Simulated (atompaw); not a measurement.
**Rb: PAW (atompaw) pseudisation with PBE, scalar-relativistic reference atom.**

atompaw 4.2.0.5 was run on this input:

```
Rb 37
GGA-PBE scalarrelativistic loggrid 1500 logderivrange -4 5 226
5 5 3 0 0 0
5 0 1
5 1 0
0 0 0
c
c
c
v
v
c
c
v
v
c
2
3.00 2.70 2.70 2.95
n
n
y
-0.2
y
1
n
custom rrkj gramschmidtortho sinc
bessel
1.90
3.00
1.95
3.00
3.00
3.00
PWSCFOUT
UPFDX 0.0125d0 UPFXMIN -7.d0 UPFZMESH 37.d0
END
```

Command:

```bash
atompaw < Rb.input > Rb.log
```

Output (summary file):

```
Completed calculations for Rb (AE)

 Exchange-correlation type: GGA, Perdew-Burke-Ernzerhof

 Radial integration grid is logarithmic
 r0 =   2.3004967E-04 h =   8.5118378E-03   n =      1500 rmax =   8.0000000E+01

 Scalar relativistic calculation

 AEatom converged in  35 iterations
   nz     =  37.00
   delta  =       9.099731687110E-15

 All Electron Orbital energies:
  n  l      occupancy      energy
  1  0      2.0000000E+00 -1.1049653E+03
  2  0      2.0000000E+00 -1.4760271E+02
  3  0      2.0000000E+00 -2.1902673E+01
  4  0      2.0000000E+00 -2.3441379E+00
  5  0      1.0000000E+00 -1.6401295E-01
  2  1      6.0000000E+00 -1.3084553E+02
  3  1      6.0000000E+00 -1.6528056E+01
  4  1      6.0000000E+00 -1.1733486E+00
  5  1      0.0000000E+00 -5.5035104E-02
  3  2      1.0000000E+01 -7.6411717E+00

 Total energy
   Total                    :    -5962.39294121810417

 ---
 Completed calculations for Rb (SC)

 Exchange-correlation type: GGA, Perdew-Burke-Ernzerhof

 Radial integration grid is logarithmic
 r0 =   2.3004967E-04 h =   8.5118378E-03   n =      1500 rmax =   8.0000000E+01

 Scalar relativistic calculation

 SCatom converged in   4 iterations
   nz     =  37.00
   delta  =       2.744548769839E-17

 Valence Electron Orbital energies:
  n  l      occupancy      energy
   4  0      2.0000000E+00 -2.3441379E+00
   5  0      1.0000000E+00 -1.6401295E-01
   4  1      6.0000000E+00 -1.1733486E+00
   5  1      0.0000000E+00 -5.5035104E-02

 Total energy
   Total                    :    -5962.39294121996045
   Valence                  :     -239.84879698731459

 PAW parameters:
       lmax =            2
         rc =    3.0189097798749014
        irc =         1115
   rc_shape =    2.7026505013657349
    rc_vloc =    2.7026505013657349
    rc_core =    2.9679479326870677
   Vloc: truncated form - Vps(r)=A.sin(qr)/r for r<rc
   Projector type: RRKJ pseudization + Gram-Schmidt ortho.
   Sinc^2 compensation charge shape zeroed at   2.7027E+00

 Number of basis functions     6
 No.   n  nodes  l      Energy         Cp coeff         Occ
  1    4    3    0   -0.2344138E+01  0.1000000E+01  0.2000000E+01
  2    5    4    0   -0.1640130E+00  0.6121341E+00  0.1000000E+01
  3    4    2    1   -0.1173349E+01  0.1000000E+01  0.6000000E+01
  4    5    3    1   -0.5503510E-01  0.2245428E+00  0.0000000E+00
  5  999    1    2   -0.2000000E+00  0.1000000E+01  0.0000000E+00
  6  999    2    2    0.1000000E+01  0.4359150E-01  0.0000000E+00

 Eigenvalues of overlap operator (in the basis of projectors):
    1        4.69583429E-04
    2        1.43344311E-02
    3        5.01069571E-02
    4        4.03810274E+00
    5        9.79010401E+00
    6        1.49001966E+01

 Orbital leakage outside PAW augmentation regions
   orb  is_core?  %out_of_sphere
   1 0    T           0.00
   2 0    T           0.00
   3 0    T           0.00
   4 0    F           1.02
   5 0    F          90.17
   2 1    T           0.00
   3 1    T           0.00
   4 1    F           4.75
   5 1    F          97.73
   3 2    T           0.00

 Summary of PAW energies
   Total valence energy     :   -239.85106636448984
   Smooth energy            :     19.67037567794699
   One center               :   -259.52144204243683
   Smooth kinetic           :     19.43873209950926
   Vloc energy              :      9.72491514640481
   Smooth exch-corr         :    -10.66271620113099
   One-center xc            :   -190.66146943059093
```

The run took about 6.2 s on one core of a shared server CPU.
